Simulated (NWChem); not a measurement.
Molecule: AlNH$_{6}$O; SMILES of its parts N.[OH][AlH2]

```xyz
9

Al    -0.7077     0.2663     0.0000
H     -1.5209     0.1684     1.3927
H     -1.5209     0.1684    -1.3927
O      0.8045     1.1803     0.0000
H      0.8350     2.1484     0.0000
N      0.4213    -1.4616     0.0000
H      0.3264    -2.0559    -0.8340
H      0.3264    -2.0559     0.8340
H      1.3684    -1.0465     0.0000
```
Atoms are numbered in this order, from 1.

Results from NWChem. The geometry was optimised at PBE-D3(BJ)/def2-SVP. Level MN15/def2-SVP: energy and gradient on several grids; changes count from the extra-fine grid, which is no exact limit either.

| grid | size of the energy change (μHa) | largest change of a gradient component (μHa/bohr) | time, medium = 1 (rough) |
|---|---|---|---|
| xcoarse | 30000 | 1000 | 0.5 |
| coarse | < 10 | 400 | about 1 |
| medium | < 10 | 200 | about 1 |
| fine | < 10 | < 30 | about 1 |
| xfine | < 10 | < 30 | 2 |
